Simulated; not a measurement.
Basis sets compared for [Pd(edt)2]2- (C4H4PdS4²⁻). Charge -2, multiplicity 1. Geometry PBE-D4/def2-SVPD. The program on 4 threads of AMD EPYC 9R45 on a shared host; times are rough, and most runs start from earlier orbitals.

Cartesian coordinates in Å:
```
Pd 0.0001 -0.0002 0.0001
S 1.4921 1.3564 1.2361
C 0.5215 1.7703 2.6519
C -0.7549 1.3379 2.8423
S -1.6165 0.3037 1.6996
H 1.0094 2.4178 3.4046
H -1.3136 1.6309 3.7511
S -1.4919 -1.3568 -1.2359
C -0.5216 -1.7701 -2.6520
C 0.7548 -1.3378 -2.8424
S 1.6167 -0.3040 -1.6994
H -1.0096 -2.4174 -3.4048
H 1.3135 -1.6308 -3.7512
```

In the def2 sets Pd takes a core potential; there is no spin–orbit coupling. A multiply charged anion in the gas phase is held together partly by the finite basis. At PBE-D4/def2-SVPD, PBE-D4/def2-TZVPD, PBE0-D4/def2-SVPD, PBE0-D4/def2-TZVPD the highest occupied level of the charge -2 singlet lies above zero (up to 3.80 eV). The electron is either unbound and held by the finite basis, or the level is raised by self-interaction error.

| level | functions | energy (Eh) | HOMO (eV) | LUMO (eV) | wall time |
| --- | --- | --- | --- | --- | --- |
| PBE-D4/def2-SVPD | 254 | -1874.2050 | 3.80 | 4.97 | 2.7 s |
| PBE0-D4/def2-SVPD | 254 | -1874.2925 | 2.81 | 5.73 | 4.4 s |

Task: Estimate the rows for PBE-D4/def2-TZVPD, PBE0-D4/def2-TZVPD.

Result: 
| level | functions | energy (Eh) | HOMO (eV) | LUMO (eV) | wall time |
| --- | --- | --- | --- | --- | --- |
| PBE-D4/def2-TZVPD | 408 | -1874.9338 | 3.78 | 4.93 | 5.5 s |
| PBE0-D4/def2-TZVPD | 408 | -1875.0145 | 2.81 | 5.42 | 10 s |
